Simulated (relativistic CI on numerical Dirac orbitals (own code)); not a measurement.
# Level scheme of Cm XXIV

Method of calculation: Dirac-Coulomb-Breit CI, KLI orbitals optimised for each configuration, QED by a radiative potential, unscaled Slater integrals (own radial code, finite nucleus).

Configurations in the expansion (outside the closed core [Kr] 4d10 4f14): 5s2.5p6.5d5, 5s2.5p6.5d4.5f, 5s2.5p5.5d6, 5s2.5p6.5d4.6s, 5s2.5p6.5d4.5g, 5s.5p6.5d6, 5s2.5p5.5d5.5f, 5s2.5p6.5d4.6p, 5s2.5p6.5d3.5f.6s, 5s2.5p6.5d3.6s.6p, 5s2.5p5.5d5.5g, 5s.5p6.5d5.5f, 5s2.5p6.5d4.6d, 5s2.5p6.5d4.7s, 5s2.5p6.5d3.6s2, 5s2.5p6.5d2.5f.6s2, 5s2.5p6.5d2.5g.6s2, 5s2.5p5.5d3.5f.6s2, 5p6.5d7, 5p5.5d8, 5p5.5d7.5f. Double excitations out of closed p, d and f shells are left out; levels of such configurations are missing from the list, as are those of other unlisted configurations, and high levels can miss mixing partners. These lack a partner that the ground configuration has and come out too high: 5s2.5p5.5d5.5g.

The lowest level is 5s2.5p6.5d5 4P_5/2, with 27 % of that term; Hund's rules for 5s2.5p6.5d5 give 6S with J = 5/2, of which the calculation keeps J, while another term leads.

```
No.  Configuration  Term     J   E (eV)   %   Next component (%)  Landé g
  1    5s2.5p6.5d5    4P   5/2    0.000  27                22 2D    1.338
  2    5s2.5p6.5d5    6S   5/2   10.087  37                22 2F    1.340
  3    5s2.5p6.5d5    4G   7/2   13.163  35                22 2F    1.166
  4    5s2.5p6.5d5    4D   3/2   13.651  41                28 4P    1.183
  5    5s2.5p6.5d5    2H  11/2   13.666  41                35 4G    1.114
  6    5s2.5p6.5d5    4G   9/2   14.796  31                29 2G    1.143
  7    5s2.5p6.5d5    4D   5/2   15.671  30                28 2D    1.138
  8    5s2.5p6.5d5    4P   1/2   16.426  43                28 2S    1.779
  9    5s2.5p6.5d5    2F   7/2   16.837  39                32 2G    1.080
 10    5s2.5p6.5d5    2D   3/2   21.151  57                24 4F    0.784
 11    5s2.5p6.5d5    6S   5/2   23.340  30                29 2D    1.290
 12    5s2.5p6.5d5    4D   7/2   25.249  52                40 4G    1.218
 13    5s2.5p6.5d5    2I  11/2   25.504  50                48 4G    1.091
 14    5s2.5p6.5d5    4G   9/2   26.028  58                37 2G    1.148
 15    5s2.5p6.5d5    4D   1/2   26.935  75                17 2S    0.519
 16    5s2.5p6.5d5    2I  13/2   26.958  99  1 5s2.5p5.5d5.5f 2I    1.075
 17    5s2.5p6.5d5    2F   5/2   27.796  42                30 4D    1.017
 18    5s2.5p6.5d5    4P   3/2   27.851  53                33 4F    1.185
 19    5s2.5p6.5d5    2H   9/2   29.536  51                48 4F    1.112
 20    5s2.5p6.5d5    2G   7/2   29.778  60                35 2F    0.991
 21    5s2.5p6.5d5    4F   5/2   30.457  63                25 2D    1.052
 22    5s2.5p6.5d5    2D   3/2   30.564  86                10 4D    0.857
 23    5s2.5p6.5d5    4P   1/2   32.129  42                36 2P    1.802
 24    5s2.5p6.5d5    2G   7/2   32.267  45                35 2F    1.043
 25    5s2.5p6.5d5    2G   9/2   34.168  76                13 2H    1.106
 26    5s2.5p6.5d5    2P   3/2   37.874  74                24 2D    1.192
 27    5s2.5p6.5d5    2D   5/2   38.433  45                18 4P    1.282
 28    5s2.5p6.5d5    2D   5/2   39.479  32                31 2F    1.138
 29    5s2.5p6.5d5    2F   7/2   41.250  29                29 4F    1.193
 30    5s2.5p6.5d5    2H  11/2   41.807  57                26 2I    1.076
 31    5s2.5p6.5d5    2D   3/2   42.172  32                29 4D    0.984
 32    5s2.5p6.5d5    2G   9/2   43.492  56                17 4F    1.119
 33    5s2.5p6.5d5    2D   5/2   44.740  63                22 2F    1.114
 34    5s2.5p6.5d5    2G   7/2   45.388  55                34 2F    1.008
 35    5s2.5p6.5d5    2P   1/2   47.456  54                33 2S    1.228
 36    5s2.5p6.5d5    2D   3/2   51.901  75                16 2P    0.866
 37    5s2.5p6.5d5    2D   5/2   57.371  43                22 2F    1.159
 38    5p5.5d6(5D)   6F°  11/2  123.119  44               38 4G°    1.319
 39    5p5.5d6(3P)   4P°   5/2  125.291  29               28 2D°    1.303
 40    5p5.5d6(3P)   4D°   7/2  125.418  37               17 2F°    1.310
 41    5p5.5d6(3F)   4F°   9/2  126.331  40               26 6D°    1.300
 42    5p5.5d6(1D)   2P°   1/2  128.853  38               21 2S°    1.222
 43    5p5.5d6(3F)   2D°   5/2  130.709  11               11 4P°    1.215
 44    5p5.5d6(3P)   4D°   7/2  131.867  32               21 2F°    1.238
 45    5p5.5d6(1S)   2P°   3/2  132.536  19               18 4P°    1.630
 46    5p5.5d6(3P)   2P°   3/2  133.717  31               20 4P°    1.429
 47    5p5.5d6(5D)   6F°   9/2  134.975  51               17 4F°    1.378
 48    5p5.5d6(5D)   6F°  11/2  135.694  38               20 2H°    1.237
 49     5d4(3P).5f   4G°   5/2  135.990  25               13 6H°    0.939
 50    5p5.5d6(5D)   6D°   7/2  136.627  21               20 4F°    1.376
 51     5d4(3P).6s    4P   1/2  136.841  44                22 6D    2.254
 52    5p5.5d6(3G)   4H°  13/2  136.890  69               20 4I°    1.187
 53    5p5.5d6(5D)   4P°   5/2  137.265  21               16 4F°    1.255
 54    5p5.5d6(3F)   2D°   3/2  137.548  26               23 4F°    1.088
 55    5p5.5d6(3H)   4H°   9/2  138.210  20               17 6D°    1.176
 56    5p5.5d6(3G)   2F°   7/2  138.568  34               18 4G°    1.128
 57    5p5.5d6(5D)   4P°   1/2  139.702  31               22 4D°    1.743
 58    5p5.5d6(1G)   2F°   5/2  139.844  19               18 4G°    1.097
 59    5p5.5d6(3H)   4I°  15/2  139.903  73               25 2K°    1.164
 60    5p5.5d6(3F)   4D°   3/2  140.076  23               21 2D°    1.105
 61     5d4(3P).5f   4G°   7/2  140.445  21               16 4F°    1.113
 62    5p5.5d6(3G)   4G°  11/2  140.457  28               28 4H°    1.136
 63    5p5.5d6(3H)   2G°   9/2  140.531  27               21 4F°    1.122
 64    5p5.5d6(3G)   4H°  13/2  141.076  43               39 2I°    1.138
 65    5p5.5d6(3G)   4F°   5/2  141.786  24               13 4D°    1.188
 66    5p5.5d6(3D)   4D°   7/2  141.919  33               18 4F°    1.240
 67    5p5.5d6(3F)   4D°   3/2  142.123  20               17 4P°    1.176
 68    5s2.5p5.5d6   2F°   7/2  142.847  18               12 4G°    1.090
 69    5p5.5d6(1F)   2G°   9/2  142.867  30               26 4G°    1.156
 70    5p5.5d6(3P)   4D°   5/2  143.146  31               15 4P°    1.299
```

Energies count from the lowest computed level; ° marks odd parity. Percentages are summed over parent terms; the parents shown are those of the largest component, closed shells are left out there.

The mean weight of the leading LS term, summed over parents, in these 70 levels is 42 %, and that of the leading jj configuration (from the same eigenvectors) 87 %, so jj coupling describes them better and the LS labels are nominal.

At this charge energies of transitions that change n are usually good to better than 1 %, and those within a shell (Δn = 0) to a few per cent. Terms inside the open d or f shell come out 10 to 20 % too wide with unscaled integrals.

LS names give the leading component of a level, which can be under half, so a name can repeat, a term be missing and a line seem to break the LS rules.

Timing: the run behind this needed 27 s of wall time on one thread of Arm Neoverse N1. The host was shared with other jobs.
